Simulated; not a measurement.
Consider the isomerisation: `C[Si](O)(F)[TeH]` → `C[Te][SiH](O)F`.

Gas-phase electronic energies from the program, PBE0-D4/def2-TZVP geometries. CBS: MP2 limit from def2 TZ/QZ plus the TZ coupled-cluster correction, frozen cores. Functionals use def2-TZVPP. B3LYP here is the variant with VWN-RPA as its local correlation; programs differ in this. def2 core potentials past Kr. For Te outer-core shells are correlated without core-valence functions, which leaves a few kJ/mol of doubt a bond. Each species was taken in one conformer, which may not be the lowest.

`C[Si](O)(F)[TeH]`:

Z-matrix (Å, degrees):
```
C
Si 1 1.842
H 1 1.093 2 110.0
H 1 1.091 2 110.3 3 -119.9
H 1 1.091 2 110.5 3 120.2
O 2 1.632 1 107.5 3 58.4
F 2 1.599 1 108.8 3 -61.6
Te 2 2.501 1 115.5 3 179.4
H 6 0.959 2 117.7 1 175.9
H 8 1.656 2 90.7 1 89.4
```

`C[Te][SiH](O)F`:

Z-matrix (Å, degrees):
```
C
Te 1 2.154
H 1 1.088 2 106.5
H 1 1.087 2 109.7 3 -119.1
H 1 1.086 2 109.2 3 119.2
Si 2 2.473 1 93.7 3 171.7
F 6 1.592 2 111.6 1 59.0
O 6 1.636 2 112.1 1 -56.8
H 6 1.480 2 108.7 1 177.7
H 8 0.959 6 116.7 2 -40.3
```

```tsv
level	ΔE (kJ/mol)
B3LYP-D4	55.9
ωB97X-V	59.2
ωB97M-V	61.4
PBE	55.7
B3LYP	55.4
SCS-MP2/def2-TZVPP	51.3
CCSD(T)/def2-TZVPP	56.1
MP2/CBS(def2)	50.9
```

Problem. What does CCSD(T)/CBS give? (An estimate is asked.)

Solution. Computed: +53.2 kJ/mol. The listed levels differ from it by 2.7, 6.0, 8.2, 2.5, 2.2, -1.9, 2.9, -2.3 kJ/mol.

Largest T1 diagnostic among the species: 0.011.

From PBE to PBE0 (25 % exact exchange), in def2-TZVPP and without D4, ΔE moves by +3.2 kJ/mol.

CCSD(T)/CBS has its own doubt, a few kJ/mol and more with outer-core shells, so smaller differences from it don't rank the levels.

Wall-clock times of runs on species here (10 atoms): PBE0-D4/def2-TZVPP single point (2 runs), 2.5 to 3.1 s each; B3LYP-D4/def2-TZVPP single point (2 runs), 3.7 to 5.5 s each; wB97X-V/def2-TZVPP single point (2 runs), 5.5 to 8.5 s each; wB97M-V/def2-TZVPP single point (2 runs), 8 to 12 s each; PBE0-D4/def2-TZVP relaxation (2 runs), 35 to 52 s each; CCSD(T)/def2-TZVPP single point (2 runs), 3.1 to 4.9 min each. They ran on 4 threads of AMD EPYC 9R14 or Arm Neoverse V2. The hosts were shared, and the program was a development build.
